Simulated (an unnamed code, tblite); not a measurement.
Cost and result up the ladder for Cu(C2H4)(CN) (C3H4CuN) (9 atoms). Total charge 0; singlet. Geometry: r2SCAN-D4/def2-SVP.

Cartesian coordinates in Å:
```
Cu 0.292 -0.326 0.648
C -1.073 0.335 -0.725
C 0.197 0.615 -1.164
H -1.602 -0.569 -1.049
H -1.668 1.084 -0.186
H 0.657 1.596 -0.991
H 0.722 -0.057 -1.853
C 1.010 -1.097 2.178
N 1.466 -1.581 3.141
```

The unnamed code on 4 threads of Arm Neoverse V2 on a shared host; xTB runs through tblite. Times are rough, summed over both states, and most runs start from the orbitals of an earlier one. PBE0-D4/def2-TZVP serves as the yardstick here, not as an exact answer. The other state is a triplet.

The xTB rows come from tblite.

xTB has no spin-polarisation term.

| level | functions | wall time | vertical triplet (eV) | difference from PBE0-D4/def2-TZVP (eV) |
| --- | --- | --- | --- | --- |
| GFN2-xTB | 29 | – | 2.97 | -0.54 |
| GFN1-xTB | 33 | – | 3.05 | -0.47 |
| PBE-D4/def2-TZVP (with forces) | 193 | 5 s | 3.65 | 0.13 |
| PBE0-D4/def2-TZVP | 193 | 9.1 s | 3.51 | 0.00 |
| r2SCAN-D4/def2-TZVP | 193 | 9.2 s | 3.52 | 0.00 |
